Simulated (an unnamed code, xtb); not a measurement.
One start relaxed at several levels (xtb for GFN2-xTB, else the unnamed code in def2-TZVP; the unnamed code runs restricted): C2H10OSi2 (intended: SMILES COC[SiH2][SiH3]), torsions set: C1-O2-C3-Si4 = 60 deg, O2-C3-Si4-Si5 = 120 deg, H6-C1-O2-C3 = 180 deg.

```xyz
15

C     -0.3638     2.2804    -0.5673
O     -0.8591     1.5884     0.5562
C     -1.1221     0.2505     0.1979
Si     0.4648    -0.5388    -0.3871
Si     0.9498    -2.2861     0.9165
H     -0.1440     3.3434    -0.3220
H      0.5407     1.7813    -0.9812
H     -1.1418     2.2729    -1.3580
H     -1.8544     0.1965    -0.6382
H     -1.4888    -0.3361     1.0698
H      1.5563     0.4439    -0.3181
H      0.3007    -0.9960    -1.7747
H     -0.1457    -3.2643     0.8452
H      1.1074    -1.8269     2.3044
H      2.1997    -2.9089     0.4566
```
Charge 0, spin multiplicity 1.

Bonds are judged by distance (1.2 times the sum of covalent radii, 1.32 for bridging hydrogen, 1.5 where pieces are held stiffly; atoms across a flat four-ring of two O, N, S or halogen bridges, and doubly bridged s-block atoms, are not joined).

```
level                                                    first stationary point  lowering from it (kcal/mol)  final structure  point group   C–O bonds (Å)  C–Si bonds (Å)  Si–Si bonds (Å)  lowest mode (cm⁻¹)  rough cost (core-s, shared machine)
--------  ---------------------------------------------------------------------  ---------------------------  ---------------  -----------  --------------  --------------  ---------------  ------------------  -----------------------------------
GFN2-xTB  very flat minimum (lowest mode 16 cm⁻¹; its symmetry is not resolved)                          0.0       same bonds           C1  1.399 to 1.417           1.922            2.309                  16                                    -
PBE                                                                     minimum                          0.0       same bonds           C1  1.419 to 1.428           1.924            2.352                  33                                  600
PBE0                                                                    minimum                          0.0       same bonds           C1  1.401 to 1.411           1.909            2.344                  33                                 1000
```

GFN2-xTB: Another start of this set ends 2.43 kcal/mol lower at this level (same bonds; that end against this one: sorted bond angles differing by up to 11°; O–C–Si–Si torsions 38° against 158°; C1).
PBE: Another start of this set ends 1.34 kcal/mol lower at this level (same bonds; that end against this one: another conformation, O–C–Si–Si torsions 52° against 177°; C1).
PBE0: Another start of this set ends 1.74 kcal/mol lower at this level (same bonds; that end against this one: another conformation, O–C–Si–Si torsions 52° against 177°; C1).
